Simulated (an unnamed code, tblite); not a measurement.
Cost and result up the ladder for Nb(vinyl)4 (C₈H₁₂Nb) (21 atoms). The state is a doublet with charge 0. Geometry: PBE0-D4/def2-SVP.

```tsv
atom	x (Å)	y (Å)	z (Å)
Nb1	0.0408	-0.0298	0.0132
C2	1.1681	1.3024	-1.1620
C3	1.3012	2.6045	-0.8381
H4	1.6773	0.9448	-2.0722
H5	0.8269	3.0388	0.0515
H6	1.8979	3.3059	-1.4367
C7	0.0143	0.6185	2.0092
C8	0.8764	1.4763	2.5917
H9	-0.7669	0.1712	2.6495
H10	1.6829	1.9644	2.0307
H11	0.8177	1.7393	3.6560
C12	0.8736	-1.9582	-0.0925
C13	0.4748	-2.8724	-0.9996
H14	1.6825	-2.2422	0.6015
H15	-0.3237	-2.6678	-1.7245
H16	0.9157	-3.8764	-1.0620
C17	-1.9338	-0.0572	-0.6996
C18	-2.7245	-1.1440	-0.8104
H19	-2.3666	0.9178	-0.9844
H20	-2.3761	-2.1499	-0.5450
H21	-3.7581	-1.0861	-1.1764
```

The unnamed code on 4 threads of Arm Neoverse V2 on a shared host; xTB runs through tblite. Times are rough, summed over both states, and most runs start from the orbitals of an earlier one. PBE0-D4/def2-TZVP serves as the yardstick here, not as an exact answer. The other state is a quartet at its own geometry.

In the def2 sets Nb takes a core potential; there is no spin–orbit coupling. The xTB rows come from tblite.

Run but left out: HF/def2-SVP, MP2/def2-SVP (doublet: ⟨S²⟩ 1.31, where a pure state has 0.75).

xTB has no spin-polarisation term.

| level | functions | wall time |
| --- | --- | --- |
| GFN2-xTB | 53 | – |
| GFN1-xTB | 65 | – |
| PBE-D4/def2-TZVP (with forces) | 360 | 28 s |
| r2SCAN-D4/def2-TZVP | 360 | 55 s |
| PBE0-D4/def2-TZVP | 360 | 78 s |
| r2SCANh-D4/def2-TZVP | 360 | 97 s |
| BHLYP-D4/def2-TZVP | 360 | 2.8 min |

Problem. Estimate what each level gives for the quartet − doublet (eV).

Solution. 
| level | quartet − doublet (eV) | difference from PBE0-D4/def2-TZVP (eV) |
| --- | --- | --- |
| GFN2-xTB | 2.73 | 0.61 |
| GFN1-xTB | 2.53 | 0.40 |
| PBE-D4/def2-TZVP (with forces) | 2.17 | 0.05 |
| r2SCAN-D4/def2-TZVP | 1.96 | -0.16 |
| PBE0-D4/def2-TZVP | 2.12 | 0.00 |
| r2SCANh-D4/def2-TZVP | 1.95 | -0.17 |
| BHLYP-D4/def2-TZVP | 2.15 | 0.03 |
